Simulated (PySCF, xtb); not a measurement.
C4H4BN, SMILES C#CB1C=NC1.

GFN2-xTB (xtb) at its own geometry gives an orbital gap of 2.68 eV and a dipole moment of 1.21 D.

Geometry: B3LYP-D3(BJ)/def2-SVP. The structure was generated by enumeration, and PubChem lists no compound with its InChIKey, so it may never have been made.

Task: What does PySCF with r2SCAN/def2-TZVP give? (Estimate from the structure and the level; the computed values follow.)

Result: gap 3.38 eV (levels -6.26 and -2.88 eV), dipole 1.53 D.
